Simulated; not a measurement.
`[AlH2][Se][SiH3]` + `CCN` → `CC[NH][AlH2]` + `[SiH3][SeH]`  (ligand exchange at the Al–Se bond)

Program: an electronic-structure code. Geometries: PBE0-D4/def2-TZVP. ΔE: electronic, gas phase. CCSD(T)/CBS is the MP2 limit (def2-TZVPP, def2-QZVPP) plus CCSD(T) − MP2 in def2-TZVPP, frozen cores. Functionals use def2-TZVPP. B3LYP here is the variant with VWN-RPA as its local correlation; programs differ in this. HSE06 is defined as in plane-wave codes. For Se outer-core shells are correlated without core-valence functions, which leaves a few kJ/mol of doubt a bond. Scalar relativity is left out up to krypton. Each species was taken in one conformer, which may not be the lowest.

```
             level  ΔE (kJ/mol)  difference from CCSD(T)/CBS
            PBE-D4         34.6                         -0.3
         revPBE-D4         33.4                         -1.5
           BLYP-D4         22.4                        -12.5
         r2SCAN-D4         33.5                         -1.4
            B97M-V         26.1                         -8.8
           PBE0-D4         39.1                          4.2
          B3LYP-D4         27.3                         -7.6
        r2SCANh-D4         35.2                          0.3
          HSE06-D4         39.6                          4.7
          BHLYP-D4         33.2                         -1.7
      CAM-B3LYP-D4         23.5                        -11.4
           ωB97X-V         31.4                         -3.5
           ωB97M-V         31.7                         -3.2
            B2PLYP         28.1                         -6.8
          PBE-QIDH         39.1                          4.2
               PBE         34.0                         -0.9
            revPBE         35.7                          0.8
              BLYP         21.8                        -13.1
            r2SCAN         33.6                         -1.3
              PBE0         38.6                          3.7
           r2SCANh         35.2                          0.3
           r2SCAN0         37.6                          2.7
             HSE06         39.0                          4.1
             BHLYP         30.0                         -4.9
         CAM-B3LYP         22.8                        -12.1
RPA@PBE/def2-TZVPP         26.3                         -8.6
      MP2/def2-SVP         27.3                         -7.6
     CCSD/def2-SVP         24.6                        -10.3
  CCSD(T)/def2-SVP         23.9                        -11.0
     HF/def2-TZVPP         35.9                          1.0
    MP2/def2-TZVPP         33.3                         -1.6
SCS-MP2/def2-TZVPP         29.9                         -5.0
   CCSD/def2-TZVPP         30.6                         -4.3
CCSD(T)/def2-TZVPP         30.8                         -4.1
     HF/def2-QZVPP         34.4                         -0.5
    MP2/def2-QZVPP         35.2                          0.3
SCS-MP2/def2-QZVPP         31.6                         -3.3
      HF/CBS(def2)         34.2                         -0.7
     MP2/CBS(def2)         37.4                          2.5
    CCSD/CBS(def2)         34.7                         -0.2
       CCSD(T)/CBS         34.9                            0
```

Question: What do rigid-rotor, harmonic-oscillator terms from PBE0-D4/def2-TZVP frequencies (298.15 K, 1 bar) make of the CCSD(T)/CBS value? (Estimate.)

Answer: the program gave: ΔZPE = -10.2 kJ/mol, ΔH = +24.3 kJ/mol, ΔS = -6 J/(mol·K), ΔG = +26.1 kJ/mol.

Largest T1 diagnostic among the species: 0.011.

From BLYP to BHLYP (50 % exact exchange), in def2-TZVPP and without D4, ΔE moves by +8.1 kJ/mol. At CCSD(T), def2-SVP lies −11.0 kJ/mol from the extrapolated value and def2-TZVPP −4.1 kJ/mol.

CCSD(T)/CBS has its own doubt, a few kJ/mol and more with outer-core shells, so smaller differences from it don't rank the levels.

Wall times of runs on species here (6 to 12 atoms): revPBE-D4/def2-TZVPP single point (4 runs), 0.9 to 3.1 s each; CCSD(T)/def2-SVP single point (4 runs), 0.95 to 5.5 s each; CAM-B3LYP-D4/def2-TZVPP single point (4 runs), 1.4 to 6 s each; wB97X-V/def2-TZVPP single point (4 runs), 3.1 to 14 s each; MP2/def2-QZVPP single point (4 runs), 7.5 to 47 s each; PBE0-D4/def2-TZVP vibrational analysis (4 runs), 33 s to 3.7 min each. They ran on 2 threads of Arm Neoverse V1 (where recorded). Some hosts were shared, and the program was a development build.
